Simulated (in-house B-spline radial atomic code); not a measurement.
Whole-atom quantities along the 16-electron series, configuration 1s2 2s2 2p6 3s2 3p1/2(2) 3p3/2(2). Breit and QED terms are first order and not part of the total energy; the density at the nucleus is averaged over the nuclear charge. Computed with an all-electron radial atomic-structure program (B-spline basis): Dirac-Hartree-Fock, jj configuration that fills j = l - 1/2 first, finite nuclei.

```
  ion   Z  E/Z² (Eh)  Σ<r²> (bohr²)  n(0)/Z³ (bohr⁻³)  Lamb diamagnetic shielding (ppm)  repulsion over attraction  Breit energy (eV)  self-energy (eV)  vacuum polarisation (eV)
Pb66+  82    -2.3511        0.21487            4.4653                           7831.47                   0.035865             550.03            565.43                   -115.38
Bi67+  83    -2.3594        0.20825            4.6598                           7976.33                   0.035359             573.03            593.58                   -122.97
Po68+  84    -2.3678        0.20189            4.8564                           8123.69                   0.034861             596.76            622.96                      -131
At69+  85    -2.3764        0.19577            5.0916                           8273.95                   0.034372             621.27            653.62                    -139.6
Rn70+  86     -2.385        0.18989            5.2612                           8426.39                   0.033894             646.51            685.58                   -148.57
Fr71+  87    -2.3937        0.18422            5.5081                           8582.27                   0.033423             672.59            718.95                   -158.25
Ra72+  88    -2.4026        0.17876            5.7585                           8741.12                   0.032959             699.49            753.79                   -168.52
Ac73+  89    -2.4117         0.1735            6.0661                           8903.54                   0.032501             727.28            790.19                   -179.54
Th74+  90    -2.4208        0.16843            6.2963                           9068.48                   0.032054             755.88            828.17                   -191.03
Pa75+  91    -2.4302        0.16354             6.663                           9238.02                    0.03161             785.47            867.89                   -203.58
 U76+  92    -2.4396        0.15882            6.8919                           9409.74                   0.031177             815.89            909.36                   -216.49
```

(1) With what power of Z does the column «Breit energy (eV)» change over this range?

Answers

(1) A fit of the logarithm of its size against log Z from Z = 82 to 92 has slope 3.43.

Run times: 11 timed runs behind this took 0.15 to 0.23 s of wall time each (median 0.22 s), on one thread (processor not recorded).
